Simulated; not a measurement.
Values are calculated unless marked as measured or tabulated.
Correlation energies from several functionals, in hartree. Species: Bi [Hg] 6p3; Zn [Ar] 3d10 4s2; Hs+ [Rn] 5f14 6d5 7s2; Al+ [Ne] 3s2; Th4+ [Rn]. Code: a radial shooting solver on a logarithmic mesh with Libxc functionals. Model: non-relativistic Kohn-Sham, exchange-only B88, spin-polarised, spherical densities, point nucleus. Every spin shell is full or empty, so the densities are truly spherical. Functionals are evaluated on that one density, not self-consistently.

functional       Bi       Zn      Hs+       Al+     Th4+
PW92        -8.6250  -2.6512  -11.617  -0.93031  -9.2441
PZ          -8.6312  -2.6472  -11.628  -0.92790  -9.2557
Chachiyo    -8.5306  -2.6103  -11.498  -0.91300  -9.1491
LYP         -4.4747  -1.4293  -5.9379  -0.48143  -4.7581
P86         -5.7191  -1.5937  -7.8545  -0.47990  -6.1295
PW91        -5.4574  -1.5193  -7.5057  -0.46519  -5.8527
OP (B88)    -4.3834  -1.3741  -5.8493  -0.46305  -4.6805
TPSS        -5.0838  -1.4035  -7.0138  -0.42656  -5.4506
revTPSS     -5.1275  -1.4278  -7.0629  -0.43941  -5.4926
r2SCAN      -5.1383  -1.4329  -7.0915  -0.42926  -5.4981
B95         -6.3061  -1.6741  -8.7937  -0.49456  -6.8354
Tao-Mo      -4.9732  -1.3343  -6.8961  -0.38197  -5.3374

Timing: 5 timed runs behind this took 0.08 to 0.24 s of wall time each (median 0.21 s), on one thread (processor not recorded).
